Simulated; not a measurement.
Species: Po II. Configuration: [Hg] 6p3 (the NIST ground configuration). All-electron calculation, Dirac Kohn-Sham, exchange-only LDA, spin-unpolarised, spherical densities, point nucleus; open shells are shared between the two j in proportion to 2j + 1. Program: a radial shooting solver on a logarithmic mesh with Libxc functionals.

Radial electron density D(r) = 4 pi r^2 rho(r):

r (bohr),D(r) (e/bohr)
0.0009719,13.86
0.001349,21.84
0.001873,33.56
0.0026,49.83
0.003609,70.57
0.00501,93.69
0.006955,114.1
0.009655,124.4
0.0133,120.8
0.01846,111.1
0.02562,115.7
0.03557,142.6
0.04938,158.6
0.06854,136.8
0.09515,129.5
0.1321,150.5
0.1834,114.8
0.2525,87.65
0.3505,102.1
0.4866,63.19
0.6755,32.02
0.9377,24.09
1.302,12.42
1.807,5.394
2.509,2.455
3.482,0.7949
4.796,0.1376
6.657,0.008731
9.242,0.0001460

D(r) has 4 maxima, at r = 0.0104, 0.0478, 0.133, 0.340 bohr, and minima at 0.0205, 0.0851, 0.241 bohr, inside which lie 2.03, 11.02, 30.07 electrons.

The run behind this took 0.28 s of wall time on one thread (processor not recorded).
